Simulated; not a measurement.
Ac XIV, 76 electrons, occupied as [Xe] 4f14 5d8.

Method: scalar-relativistic Kohn-Sham, PBE, spin-polarised, spherical densities, finite nucleus; open shells are filled with parallel spins first (spin-orbit coupling, left out, can overturn this in heavy ions); Fermi nuclear charge, rms radius 5.6697 fm; computed with a radial shooting solver on a logarithmic mesh with Libxc functionals.

Energy parts (eV):
total: -697797.75
kinetic: 809300.82
electron-nucleus: -1740757.98
Hartree: 245558.78
exchange-correlation: -11899.38

Orbitals (lengths in bohr, moments of r in powers of bohr; r(max) is where P^2 peaks):
orbital  occ.  eigenvalue (eV)      <r^2>    r(max)      <r>
1s up       1        -107202.8  0.0002873  0.008618  0.01433
1s down     1        -107202.8  0.0002873  0.008618  0.01433
2s up       1        -19965.44   0.004311   0.05080  0.06021
2s down     1        -19965.04   0.004311   0.05080  0.06021
2p up       3        -16810.59   0.003790   0.04303  0.05562
2p down     3        -16810.26   0.003790   0.04303  0.05562
3s up       1        -5135.737    0.02761    0.1435   0.1553
3s down     1        -5135.567    0.02761    0.1435   0.1553
3p up       3        -4251.605    0.02925    0.1454   0.1587
3p down     3        -4251.418    0.02925    0.1454   0.1587
3d up       5        -3442.930    0.02430    0.1187   0.1442
3d down     5        -3442.627    0.02430    0.1187   0.1442
4s up       1        -1431.226     0.1285    0.3203   0.3375
4s down     1        -1430.858     0.1285    0.3203   0.3375
4p up       3        -1141.555     0.1488    0.3406   0.3621
4p down     3        -1141.214     0.1488    0.3407   0.3620
4d up       5        -836.0008     0.1632    0.3442   0.3766
4d down     5        -835.5987     0.1631    0.3442   0.3765
4f up       7        -507.3534     0.1669    0.3014   0.3769
4f down     7        -506.8993     0.1665    0.3014   0.3766
5s up       1        -463.2340     0.5549    0.6708   0.7054
5s down     1        -461.3452     0.5536    0.6698   0.7044
5p up       3        -373.5079     0.6896    0.7414   0.7853
5p down     3        -371.3434     0.6887    0.7404   0.7847
5d up       5        -273.6732     0.9132    0.8347   0.9008
5d down     3        -271.4163     0.9150    0.8339   0.9014

The highest occupied level is 5d down at -271.42 eV. Spin moment in Bohr magnetons: 2. For comparison, the ionisation energy in NIST's Atomic Spectra Database is 279 eV (theoretical). In exact Kohn-Sham theory the highest level is minus the ionisation energy, but local and semilocal functionals leave it too shallow, through self-interaction and a potential that decays too fast; potentials with the right tail come closer. The density falls to 0.001 e/bohr^3 at r = 2.10 bohr.

Time and hardware: the run behind this took 0.26 s on one thread (processor not recorded).
